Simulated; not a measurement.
Values are calculated unless marked as measured or tabulated.
Charge is removed step by step from the 6p level of At+, starting from [Hg] 6p4. Code: a radial shooting solver on a logarithmic mesh with Libxc functionals. Model: scalar-relativistic Kohn-Sham, SCAN, spin-unpolarised, spherical densities, finite nucleus; meta-GGA in the generalised Kohn-Sham scheme; Fermi nuclear charge, rms radius 5.5391 fm.

removed (e)  E - E(0) (eV)  eigenvalue (eV)  E minus straight line (eV)
0                    0.000          -14.728                       0.000
0.1                  1.515          -15.551                      -0.378
0.2                  3.109          -16.382                      -0.676
0.3                  4.790          -17.219                      -0.888
0.4                  6.551          -18.062                      -1.020
0.5                  8.399          -18.912                      -1.065
0.6                 10.331          -19.767                      -1.024
0.7                 12.354          -20.628                      -0.895
0.8                 14.455          -21.495                      -0.686
0.9                 16.647          -22.367                      -0.387
1                   18.926          -23.244                       0.000

Removing the whole electron costs 18.926 eV by Delta-SCF, against 14.728 eV from minus the eigenvalue at the starting occupation. Slater's transition state (half an electron removed) gives 18.912 eV. Integrating minus the eigenvalue over the occupation (Janak's theorem) gives 18.936 eV. In this scalar-relativistic scheme the density is built from large components alone, so the theorem holds only approximately. The mean slope of the eigenvalue, de/dn, is 8.52 eV per electron. Ionisation energy of At+ in the NIST Atomic Spectra Database: 17.88 eV (semi-empirical).

Beside tabulated values, note that spin-unpolarised runs miss the spin-polarisation part of the exchange energy of open shells, and scalar-relativistic runs lack spin-orbit coupling.

Timing: 11 timed runs behind this took 0.15 to 0.16 s of wall time each (median 0.15 s), on one thread (processor not recorded).
